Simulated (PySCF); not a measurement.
## HOMO energy and vertical ionisation energy

ωB97X-D3(BJ)/ma-def2-TZVP single points (PySCF) on relaxed neutral molecules. The ionisation energy is the difference of two SCF energies at the neutral's structure.

```tsv
molecule	−ε(HOMO) / eV	vertical ionisation energy / eV
`CN(C)[SiH3]` (C2H9NSi)	8.82	8.54
methylsulfanylsilane, `CS[SiH3]` (CH6SSi)	9.39	9.29
`C[Si](C)(C)C#P` (C4H9PSi)	9.96	9.78
tetramethylgermane, `[CH3][Ge]([CH3])([CH3])[CH3]` (C4H12Ge)	10.50	?
ethylgermane, `C[CH2][GeH3]` (C2H8Ge)	10.69	10.58
`CO[SiH3]` (CH6OSi)	10.71	10.71
methyl germane, `[CH3][GeH3]` (CH6Ge)	11.38	11.38
```

Task: Fit a straight line to the complete rows and predict the ionisation energy of tetramethylgermane, `[CH3][Ge]([CH3])([CH3])[CH3]` (C4H12Ge).

Result: IE = -1.080 + 1.095·(−ε) (6 points, rms 0.05 eV, correlation 0.998). At 10.50 this gives 10.42 eV; the calculation itself gave 10.26 eV, so the fit is off by 0.16.

Cost: 7 timed runs behind this (inputs of 8 to 17 atoms) took 2.9 to 47 min of wall time each (median 10 min), on one thread of various Arm Neoverse and Intel Xeon processors. The hosts were shared, so the times are rough.
